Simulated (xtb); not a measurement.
xtb input:

```bash
xtb mol.xyz --gfn 1 --sp --chrg 0 --uhf 1
```
mol.xyz:
```
8

F      2.17396453    -0.02223028     1.12202671
C      1.84323972    -0.38506390    -0.13208583
C      0.62949095    -0.31920034    -0.60039208
C     -0.74710524     0.05384540    -0.24890009
F     -0.82366695     0.49783903     1.02278781
F     -1.21341005     1.03108836    -1.04822745
F     -1.58694190    -0.99145997    -0.36456888
H      2.69673667    -0.73462113    -0.69989572
```

Q: What final total energy does it print?

A: -27.32597 Eh (GFN1-xTB).
